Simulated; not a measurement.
Calculated with an electronic-structure code (gas phase, PBE0-D4/def2-TZVP geometries, no zero-point term in ΔE). CCSD(T)/CBS adds triple-zeta CCSD(T) − MP2 to the extrapolated MP2 energy (def2 sets, frozen cores). DFT in def2-TZVPP. One conformer a species, not always the lowest.

`C=C(Cl)C(C)O` + `[SiH3]S` → `C=C(Cl)S[SiH3]` + ethanol  (substitution at a C–C bond)

```json
{"level": "ωB97X-V", "ΔE (kJ/mol)": "33.2", "difference from CCSD(T)/CBS": "1.5"}
{"level": "PBE", "ΔE (kJ/mol)": "21.4", "difference from CCSD(T)/CBS": "-10.3"}
{"level": "r2SCAN", "ΔE (kJ/mol)": "27.8", "difference from CCSD(T)/CBS": "-3.9"}
{"level": "HF/def2-TZVPP", "ΔE (kJ/mol)": "39.0", "difference from CCSD(T)/CBS": "7.3"}
{"level": "SCS-MP2/def2-TZVPP", "ΔE (kJ/mol)": "30.8", "difference from CCSD(T)/CBS": "-0.9"}
{"level": "CCSD(T)/def2-TZVPP", "ΔE (kJ/mol)": "34.8", "difference from CCSD(T)/CBS": "3.1"}
{"level": "HF/def2-QZVPP", "ΔE (kJ/mol)": "38.6", "difference from CCSD(T)/CBS": "6.9"}
{"level": "SCS-MP2/def2-QZVPP", "ΔE (kJ/mol)": "29.1", "difference from CCSD(T)/CBS": "-2.6"}
{"level": "HF/CBS(def2)", "ΔE (kJ/mol)": "38.5", "difference from CCSD(T)/CBS": "6.8"}
{"level": "MP2/CBS(def2)", "ΔE (kJ/mol)": "27.9", "difference from CCSD(T)/CBS": "-3.8"}
{"level": "CCSD(T)/CBS", "ΔE (kJ/mol)": "31.7", "difference from CCSD(T)/CBS": "0"}
```

Largest T1 diagnostic among the species: 0.012.

From PBE to PBE0 (25 % exact exchange), in def2-TZVPP and without D4, ΔE moves by +6.4 kJ/mol. In def2-TZVPP, CCSD(T) changes the Hartree–Fock value by −4.2 kJ/mol (the triples alone add −2.4 kJ/mol) and MP2 changes it by −8.1 kJ/mol.

CCSD(T)/CBS has its own doubt, a few kJ/mol and more with outer-core shells, so smaller differences from it don't rank the levels.

Wall times of runs on species here (6 to 13 atoms): PBE0-D4/def2-TZVPP single point (4 runs), 2.2 to 14 s each on 2 to 4 threads, plus one NVIDIA H100 GPU for one of the runs; PBE0-D4/def2-TZVP vibrational analysis (2 runs), 28 to 63 s each on 2 threads. They ran on AMD EPYC 7R13 or Arm Neoverse V1 (where recorded). Some hosts and some GPUs were shared, so the times are rough. The program was a development build.
